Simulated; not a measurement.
Reaction (ligand exchange at a Ge–C bond): `C#[C][GeH2][NH2]` + NH₃ → `[NH2][GeH2][NH2]` + acetylene

Calculated with an electronic-structure code (gas phase, PBE0-D4/def2-TZVP geometries, no zero-point term in ΔE). CBS: MP2 limit from def2 TZ/QZ plus the TZ coupled-cluster correction, frozen cores. This one scheme is used for every species. Functionals use def2-TZVPP. For Ge outer-core shells are correlated without core-valence functions, which leaves a few kJ/mol of doubt a bond. Scalar relativity is left out up to krypton. One conformer a species, not always the lowest.

```csv
level,ΔE (kJ/mol)
LDA (SPW92),9.9
PBE0,14.0
HF/def2-TZVPP,8.9
CCSD(T)/def2-TZVPP,15.2
```

**Question.** What does CCSD(T)/CBS give? (An estimate is asked.)

**Answer.** The calculation gave: +11.9 kJ/mol. The listed levels differ from it by -2.0, 2.1, -3.0, 3.3 kJ/mol.

Largest T1 diagnostic among the species: 0.013.

Leaving LDA and LC-ωPBE aside and taking each functional with its dispersion term where it has one, the values, not all of them listed here, spread over 5.9 kJ/mol, from CAM-B3LYP-D4 to PBE-D4. LDA lies −4.5 kJ/mol from PBE without D4. In def2-TZVPP, CCSD(T) changes the Hartree–Fock value by +6.3 kJ/mol (the triples alone add +1.5 kJ/mol) and MP2 changes it by +7.7 kJ/mol.

CCSD(T)/CBS has its own doubt, a few kJ/mol and more with outer-core shells, so smaller differences from it don't rank the levels.

Wall times of runs on species here (4 to 9 atoms): PBE0-D4/def2-TZVPP single point (4 runs), 0.4 to 3 s each; PBE-D4/def2-TZVPP single point (4 runs), 0.4 to 2.6 s each; PBE0-D4/def2-TZVP relaxation (4 runs), 2.4 to 27 s each; PBE0-D4/def2-TZVP vibrational analysis (4 runs), 6 s to 2.3 min each. They ran on 2 threads of AMD EPYC 7R13 or Arm Neoverse V2 (where recorded). Some hosts were shared with other jobs. The program was a development build.
